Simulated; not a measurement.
# Ligand exchange: GeH(CH3)2Br + C2H4Cl2 → GeH(CH3)3 + CHBrCl2

Species: GeH(CH3)2Br, singlet; C2H4Cl2 (1,1-dichloroethane) `CC(Cl)Cl`, singlet; GeH(CH3)3, singlet; CHBrCl2 (bromodichloromethane) `ClC(Cl)Br`, singlet. The partners trade Br for CH3: Ge–Br and C–CH3 bonds give way to Ge–CH3 and C–Br.

Shapes, held fixed at every level: PBE0-D4/def2-TZVP. Programs: an electronic-structure code. Electronic energies: no zero-point or thermal term.

```
              level                    kind  ΔE (kJ/mol)  less CCSD(T)/def2-TZVPP core time (sum over the molecules)
  PBE-D4/def2-TZVPP                     GGA       +152.4                     -6.8                               30 s
B3LYP-D4/def2-TZVPP           global hybrid       +161.6                     +2.4                               63 s
 PBE0-D4/def2-TZVPP           global hybrid       +163.7                     +4.5                               39 s
 wB97X-V/def2-TZVPP  range-separated hybrid       +165.3                     +6.1                               94 s
  B2PLYP/def2-TZVPP           double hybrid       +162.5                     +3.3                               66 s
     MP2/def2-TZVPP     perturbation theory       +159.0                     -0.2                                  –
 CCSD(T)/def2-TZVPP   coupled cluster or CI       +159.2                      0.0                             15 min
```

The highest level, CCSD(T)/def2-TZVPP, gives ΔE = +159.2 kJ/mol; the levels span +152.4 to +165.3. The column of differences is taken from that level and isn't an error. No measured value is set beside it here. Relativity is left out for Br, Ge. Outer-core shells of Br, Ge are correlated, in sets that cover them unevenly. Core time is wall time times threads, on shared x86 and Arm servers, and rough.

Timing: 27 timed runs behind this (inputs of 5 to 14 atoms) took 1.6 s to 2.8 min of wall time each (median 6 s), on 2 to 4 threads of various AMD EPYC, Arm Neoverse and Intel Xeon processors, plus one NVIDIA H100 GPU for one of the runs. Among them: PBE-D4/def2-TZVPP single point (4 runs), 1.6 to 5 s each on 2 to 4 threads; PBE0-D4/def2-TZVP vibrational analysis (3 runs), 32 s to 2.5 min each on 2 to 4 threads. Each time covers all that its run computed. The hosts and some GPUs were shared with other jobs. The program was a development build.
